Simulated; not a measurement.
`CC(F)[SiH2]N` + CH₃NH₂ → `CN[SiH2]N` + `CCF`  (ligand exchange at the Si–C bond)

Program: an electronic-structure code. Geometries: PBE0-D4/def2-TZVP. ΔE: electronic, gas phase. CBS: MP2 limit from def2 TZ/QZ plus the TZ coupled-cluster correction, frozen cores. DFT in def2-TZVPP. B3LYP here is the variant with VWN-RPA as its local correlation; programs differ in this. One conformer a species, not always the lowest.

| level | ΔE (kJ/mol) |
| --- | --- |
| PBE0-D4 | -81.4 |
| B3LYP-D4 | -84.2 |
| ωB97X-V | -82.4 |
| ωB97M-V | -82.8 |

Question: What does CCSD(T)/CBS give? (Best estimate.)

Answer: The calculation gave: -84.6 kJ/mol. The listed levels differ from it by 3.2, 0.4, 2.2, 1.8 kJ/mol.

Largest T1 diagnostic among the species: 0.011.

In def2-TZVPP, CCSD(T) changes the Hartree–Fock value by +11.3 kJ/mol (the triples alone add +1.7 kJ/mol) and MP2 changes it by +7.5 kJ/mol. From PBE to PBE0 (25 % exact exchange), in def2-TZVPP and without D4, ΔE moves by −4.8 kJ/mol.

CCSD(T)/CBS has its own doubt, a few kJ/mol and more with outer-core shells, so smaller differences from it don't rank the levels.

Wall times of runs on species here (7 to 13 atoms): PBE0-D4/def2-TZVPP single point (4 runs), 1.1 to 3.5 s each; CCSD(T)/def2-TZVPP single point (4 runs), 7 s to 4.6 min each. They ran on 2 to 4 threads of AMD EPYC 7B13 or Arm Neoverse V1 (where recorded). Some hosts were shared, so the times are rough. The program was a development build.
